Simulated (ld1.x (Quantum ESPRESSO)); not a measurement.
**uranium PAW: all-electron and pseudo phase curves**

```json
{
 "Element": "uranium (U)",
 "Generator": "ld1.x (Quantum ESPRESSO) 7.5",
 "Type": "PAW",
 "Functional": "PBE",
 "Relativity": "scalar-relativistic",
 "Frozen core": "[Xe] 4f14 5d10",
 "Valence charge": "14",
 "Reference configuration": "5f3 6s2 6p6 6d1 7s2 7p0",
 "Partial waves": "6s (bound): rcut 2.35, rcutus 2.65 bohr; 7s (bound): rcut 2.35, rcutus 2.65 bohr; 6p (bound): rcut 2.35, rcutus 3.20 bohr; 7p (bound, empty): rcut 2.35, rcutus 3.20 bohr; 6d (bound): rcut 3.15, rcutus 3.70 bohr; 6d channel at 0.4 Ry: rcut 3.15, rcutus 3.70 bohr; 5f (bound): rcut 1.45, rcutus 1.75 bohr; 5f channel at 1.1 Ry: rcut 1.45, rcutus 1.75 bohr",
 "Local potential": "all-electron potential smoothed inside 1.50 bohr (lloc = -1)",
 "Core correction": "a·sin(br)/r model core inside 1.25 bohr",
 "Augmentation charge": "BESSEL, radius 1.20 bohr"
}
```

The phase is arctan(r·u′/u) with u = r·R(r), unwrapped; energies in Ry, scanned from -6 to 5 Ry. A pole is an energy at which the radial function vanishes at the test radius. The pseudo phase is shifted by a multiple of π to meet the all-electron one at the reference energy, and phase errors are pseudo minus all-electron; the curves can meet again beyond the range given. Levels narrower than the energy grid can be missing from the lists of poles.

```json
{"channel": "s", "radius (bohr)": "3.99", "reference energy (Ry)": "-0.31", "poles, all-electron": "0.54, 4.61", "poles, pseudo": "0.55", "unbroken range about the reference energy with phases within 0.05 rad": "below 1.8", "phase error 1 Ry above the reference energy (rad)": "+0.003"}
{"channel": "p", "radius (bohr)": "3.99", "reference energy (Ry)": "-0.08", "poles, all-electron": "-1.68, 1.53", "poles, pseudo": "-1.68, 3.28", "unbroken range about the reference energy with phases within 0.05 rad": "below 0.0", "phase error 1 Ry above the reference energy (rad)": "+0.378"}
{"channel": "d", "radius (bohr)": "3.99", "reference energy (Ry)": "-0.17", "poles, all-electron": "0.15, 3.16", "poles, pseudo": "0.15, 0.83, 4.62", "unbroken range about the reference energy with phases within 0.05 rad": "below 0.7", "phase error 1 Ry above the reference energy (rad)": "-2.753"}
{"channel": "f", "radius (bohr)": "3.99", "reference energy (Ry)": "-0.25", "poles, all-electron": "-0.22, 2.08", "poles, pseudo": "-0.22, 2.08", "unbroken range about the reference energy with phases within 0.05 rad": "the whole range", "phase error 1 Ry above the reference energy (rad)": "+0.000"}
```

Note: ghost state, extra bound levels that the all-electron valence spectrum of the same l lacks: s at -104.8 eV (p not tested). A true bound ghost makes a file unfit for plane-wave use. Its overlap operator is not positive definite in a basis up to 400 Ry (lowest eigenvalue p -0.44), so the file is unfit for use: the generalised eigenproblem breaks down once the basis is large enough, and its test numbers describe a broken file.

Phases in the p channel:

```tsv
E (Ry)	all-electron	pseudo
-6.00	1.465	1.465
-5.48	1.459	1.460
-4.96	1.453	1.453
-4.44	1.446	1.446
-3.92	1.436	1.437
-3.40	1.425	1.425
-2.88	1.408	1.410
-2.36	1.383	1.386
-1.84	1.277	1.285
-1.32	-1.782	-1.772
-0.80	-1.875	-1.851
-0.28	-2.105	-2.080
0.24	-3.531	-3.045
0.76	-4.489	-4.012
1.28	-4.666	-4.418
1.80	-4.753	-4.566
2.32	-4.831	-4.639
2.84	-4.960	-4.684
3.36	-5.528	-4.717
3.88	-7.400	-4.745
4.40	-7.686	-4.772
4.92	-7.773	-4.803
```

The phases are scanned on a grid, which can step over a narrow ghost, so a range of agreement may be shorter than given.

Time and hardware: the calculation behind this needed 3.5 s on one thread (processor not recorded).
